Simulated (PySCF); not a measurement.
Structure problem from calculated spectra and properties.

Formula: C2H6F3PSi.

- 1H NMR: chemical shifts (computed TMS as zero) by class: 4.69 (2 H), 1.71 (2 H), 1.14 (2 H) ppm [GIAO PBE0/pcSseg-1]
- NMR, other nuclei: isotropic shieldings of nuclei other than C and H, by class: 244 (3 F), 398 (1 Si), 629 (1 P) ppm [GIAO PBE0/pcSseg-1]
- Rotational structure: rotational constants A, B, C: 4.205, 0.744, 0.723 GHz [GFN2-xTB]
- Triplet: lowest triplet excitation (Tamm–Dancoff): 5.66 eV [TDA PBE0/def2-SVPD]
- 13C NMR: chemical shifts (computed TMS as zero) by class: 136.4 (1 C), 24.0 (1 C) ppm [GIAO PBE0/pcSseg-1]
- Dipole: 2.33 D [PBE0/def2-SVPD]
- Polarisability: 81.0 au [PBE0/def2-SVPD]

Gas-phase values; electronic properties from PySCF, density fitting. Levels stand in brackets. The structure is a single GFN2-xTB conformer in the gas phase; no vibrational or solvent corrections. NMR classes are plain means over equivalent atoms (diastereotopic ones count apart unless rotation or inversion swaps them), as if these changed places fast.

Task: What is the compound? Reason from the data.

Result: Numbering: `[F:1][C:2]([F:3])([F:4])[CH2:5][SiH2:6][PH2:7]`. 2 carbons fall into 2 classes; from least to most shielded: CF3 carbon [C2] (136.4 ppm), sp3 carbon bound to silicon [C5] (24.0 ppm). Hydrogen classes from least to most shielded: 2 H on an SiH2 silicon, Si6 (4.69 ppm), 2 H on an sp3 carbon bound to silicon, C5 (1.71 ppm), 2 H on a three-coordinate phosphorus, P7 (1.14 ppm). The other shieldings belong to: 244 ppm, fluorine of a CF3 group [F1/F3/F4]; 398 ppm, SiH2 silicon [Si6]; 629 ppm, three-coordinate phosphorus [P7]. By its constants the optimised geometry is an asymmetric top. Structure: `FC(F)(C[SiH2]P)F`. Computed isomers that give other values at the same levels: `CP([SiH3])C(F)(F)F` (13C chemical shifts (computed TMS as zero) by class: 143.6 (1 C), 5.5 (1 C) ppm). The assignments are read from this structure; whether some other isomer fits the data as well wasn't checked.

Shape of the structure used: `[F:1][C:2]([F:3])([F:4])[CH2:5][SiH2:6][PH2:7]`: F1–C2–C5–Si6 -61°, C2–C5–Si6–P7 -177°, H–P7–Si6–C5 -87°, H–P7–Si6–C5 180°.

Wall-clock times with 13 atoms in the input: PBE0/pcSseg-1 NMR shielding (2 runs), 15 to 19 s each; TDDFT PBE0/def2-SVPD, 22 s. They ran on one thread of Arm Neoverse V1 or Intel Xeon 6975P-C. This isn't a like-for-like benchmark. The hosts were shared with other jobs.
